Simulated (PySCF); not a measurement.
Point groups of optimised structures. Level of theory: PBE0/pcSseg-1 in PySCF (dipole) on a GFN2-xTB geometry, gas phase. The symmetry is that of the one conformer found, every atom within 0.08 Å of its image; none is proved a minimum here.

`[F:1][C:2]([F:3])([F:4])[P:5]1[CH2:6][CH2:7][O:8][CH2:9][CH2:10]1` with C2–P5–C6–C7 156°, P5–C6–C7–O8 -66°, C6–C7–O8–C9 66°, C7–O8–C9–C10 -66°: symmetry, top, dipole?

Cs; near-prolate asymmetric top; symmetry number 1; 2 operations, which sort the 18 atoms into 11 sets; dipole 1.79 D, in the ac plane, which is the mirror; heavy atoms equivalent by symmetry: F1/F4, C6/C10, C7/C9.

Point group, rotor type and polarity of `[F:1][c:2]1[cH:3][cH:4][cH:5][c:6](-[n:7]2[n:8][cH:9][c:10]([F:11])[n:12]2)[cH:13]1` with C5–C6–N7–N8 180°?

Cs; near-prolate asymmetric top; symmetry number 1; 2 operations, which sort the 18 atoms into 18 sets; dipole 0.41 D, in the ab plane, which is the mirror; A, B, C = 2357, 423.4, 358.9 MHz; heavy atoms equivalent by symmetry: none.

`[O:1]=[P:2]1([C:3]([F:4])=[C:5]([F:6])[F:7])[CH:8]=[CH:9][CH2:10][CH:11]=[CH:12]1` with O1–P2–C3–F4 179°, O1–P2–C8–C9 151°, C8–C9–C10–C11 -29°, C9–C10–C11–C12 29°, O1–P2–C12–C11 -151°: symmetry, top, dipole?

Cs; asymmetric top; symmetry number 1; 2 operations, which sort the 18 atoms into 14 sets; dipole 4.96 D; A, B, C = 1459, 608.8, 523.3 MHz; heavy atoms equivalent by symmetry: C8/C12, C9/C11.

Point group, rotor type and polarity of `[CH3:1][c:2]1[n:3][n:4]([CH3:5])[c:6]2[cH:7][cH:8][cH:9][cH:10][c:11]12` with H–C1–C2–N3 0° (nearest H), H–C5–N4–N3 0° (nearest H)?

Cs; asymmetric top; symmetry number 1; 2 operations, which sort the 21 atoms into 19 sets; dipole 1.27 D, in the ab plane, which is the mirror; A, B, C = 1639, 1212, 703.0 MHz; heavy atoms equivalent by symmetry: none.

Run times: 4 timed runs behind this (PBE0/pcSseg-1 NMR shielding; inputs of 18 to 21 atoms) took 40 to 92 s of wall time each, on one thread of Arm Neoverse V1 (where recorded). Some hosts were shared, so the times are rough.
